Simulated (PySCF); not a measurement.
PySCF was given this input:
```python
from pyscf import gto, scf, dft

mol = gto.M(
    atom='''
B     1.27329381    0.22289074    0.81564376
H     1.85310772   -0.71809117    1.21289129
H     1.95873847    0.84540430    0.03884149
H     1.21768215    1.24384382    1.45714512
C    -0.02546032   -1.08672948   -0.87067591
N    -0.14078104   -0.15794898    0.27480478
C    -0.99920290    0.98803570   -0.08092066
H    -1.01248517   -1.40664584   -1.20433416
H     0.47539014   -0.58970878   -1.69931072
H     0.55094220   -1.96584426   -0.59151876
H    -0.61907518   -0.67330121    1.01956030
H    -1.97457455    0.64664234   -0.42664603
H    -0.53486279    1.56473490   -0.87874997
H    -1.14788538    1.63631765    0.77984863
''',
    basis='pcseg-1',
    charge=1,
    spin=1,
    verbose=3,
)

mf = dft.UKS(mol)
mf.xc = 'pbe'
mf = mf.density_fit(auxbasis='def2-universal-jkfit')
mf.kernel()
```

### Question
Predict the Mulliken (on the basis functions themselves) charges in atom order from DF-PBE/pcseg-1 (PySCF).

### Answer
B1 -0.14, H2 0.14, H3 0.22, H4 0.19, C5 -0.11, N6 -0.45, C7 -0.11, H8 0.17, H9 0.16, H10 0.18, H11 0.27, H12 0.16, H13 0.16, H14 0.16

### Question
Estimate the number of basis functions that DF-PBE/pcseg-1 returns for this input.

### Answer
106

### Question
Predict the HOMO energy from DF-PBE/pcseg-1.

### Answer
-13.76 eV

These values belong to the state on which the SCF converged, which isn't shown to be the lowest.
